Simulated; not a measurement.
The phosphorus ion P3+, configuration [He] 2s1 2p6 3s2 3p1 (not the ground configuration).

Method: Dirac Kohn-Sham, BP86, spin-unpolarised, spherical densities, point nucleus; open shells are shared between the two j in proportion to 2j + 1; computed with a radial shooting solver on a logarithmic mesh with Libxc functionals.

Energy parts (hartree):
part                      energy
total                 -333.12260
kinetic                334.39649
electron-nucleus      -772.62844
Hartree                126.33619
exchange-correlation   -21.22685

Orbitals (lengths in bohr, moments of r in powers of bohr; r(90%) holds 90 % of the orbital's charge):
orbital      occ.  eigenvalue (hartree)  r(90%)    <r^2>   <1/r>     <r>
1s1/2           2             -79.22108   0.185  0.01442   14.66  0.1035
2s1/2           1              -8.56483   0.793   0.3059   2.893  0.5075
2p1/2           2              -6.81255   0.774   0.2707   2.800  0.4662
2p3/2           4              -6.77651   0.777   0.2729   2.784  0.4682
3s1/2           2              -1.85430    2.32    2.829  0.8805   1.575
3p1/2    0.333333              -1.45729    2.55    3.332  0.7980   1.699
3p3/2    0.666667              -1.45313    2.56    3.348  0.7954   1.703
3d3/2           0              -0.90985    3.05    4.485  0.6252   1.949
3d5/2           0              -0.90957    3.05    4.488  0.6248   1.950
4s1/2           0              -0.67747    5.16    14.62  0.3828   3.603

The highest occupied level is 3p3/2 at -39.542 eV. The density falls to 0.001 e/bohr^3 at r = 3.15 bohr. Summed over all electrons, <r^2> = 10.97 bohr^2, which gives a Langevin (diamagnetic) susceptibility term of -8.69 x 10^-6 cm^3/mol.

The run behind this took 0.12 s of wall time on one thread (processor not recorded).
